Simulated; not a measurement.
The numbers below are computed, except where a source is named.
All-electron atom: Yb3+ in [Xe] 4f13. Level of theory: Dirac Kohn-Sham, PBE, spin-unpolarised, spherical densities, point nucleus; open shells are shared between the two j in proportion to 2j + 1 (a radial shooting solver on a logarithmic mesh with Libxc functionals).

Unscreened Slater integrals over Kohn-Sham orbitals (cm^-1). Large and small components are both included. Empty in this configuration: 5d3/2.

F0(4f7/2,4f7/2): 278010
F2(4f7/2,4f7/2): 130200
F4(4f7/2,4f7/2): 81313
F6(4f7/2,4f7/2): 58394
F0(4f7/2,4f5/2): 280440
F2(4f7/2,4f5/2): 131460
F4(4f7/2,4f5/2): 82127
G2(4f7/2,4f5/2): 131070
G4(4f7/2,4f5/2): 81893
G6(4f7/2,4f5/2): 58821
F0(4f7/2,5p3/2): 168130
F2(4f7/2,5p3/2): 55458
G2(4f7/2,5p3/2): 28092
G4(4f7/2,5p3/2): 21711
F0(4f7/2,5p1/2): 178530
G4(4f7/2,5p1/2): 25700
F0(4f7/2,5d3/2): 125080
F2(4f7/2,5d3/2): 30503
G3(4f7/2,5d3/2): 11823
G5(4f7/2,5d3/2): 8910.7
F0(4f5/2,4f5/2): 282930
F2(4f5/2,4f5/2): 132780
F4(4f5/2,4f5/2): 82978
F0(4f5/2,5p3/2): 168680
F2(4f5/2,5p3/2): 54890
G2(4f5/2,5p3/2): 27220
G4(4f5/2,5p3/2): 21142
F0(4f5/2,5p1/2): 179190
G2(4f5/2,5p1/2): 32800
F0(4f5/2,5d3/2): 125320
F2(4f5/2,5d3/2): 30002
G1(4f5/2,5d3/2): 14336
G3(4f5/2,5d3/2): 11391
F0(5p3/2,5p3/2): 139080
F2(5p3/2,5p3/2): 74981
F0(5p3/2,5p1/2): 143960
G2(5p3/2,5p1/2): 76427
F0(5p3/2,5d3/2): 112720
F2(5p3/2,5d3/2): 54919
G1(5p3/2,5d3/2): 65523
G3(5p3/2,5d3/2): 40262
F0(5p1/2,5p1/2): 149590
F0(5p1/2,5d3/2): 115000
G1(5p1/2,5d3/2): 60617
F0(5d3/2,5d3/2): 97875
F2(5d3/2,5d3/2): 51071

Time and hardware: the run behind this took 0.19 s on one thread of Arm Neoverse V2. The host was shared with other jobs, which can slow a run.
